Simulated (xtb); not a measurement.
Cl5Nb, singlet, from a rough starting geometry (GFN-xTB shapes and energies of metal compounds can be far from the true ones).

Here is a job for xtb.
```
$ xtb mol.xyz --gfn 2 --opt vtight --json

# file mol.xyz
6

Nb    -0.02524885     0.04515321     0.04067157
Cl     1.85721298    -0.37929565    -1.21634590
Cl     0.96326542    -0.99450963     1.84271546
Cl    -0.96898957     1.00117796    -1.80629370
Cl    -1.64070488    -1.57283519     0.11438866
Cl    -0.19476989     1.94718745     1.14520478
```

**Question.** Predict the total energy at the end of the optimisation from GFN2-xTB (xtb).

**Answer.** -24.866961 Ha

**Question.** Give the dipole moment at the level GFN2-xTB.

**Answer.** 0.00 D

**Question.** What is the computed HOMO-LUMO gap (GFN2-xTB)?

**Answer.** 2.31 eV
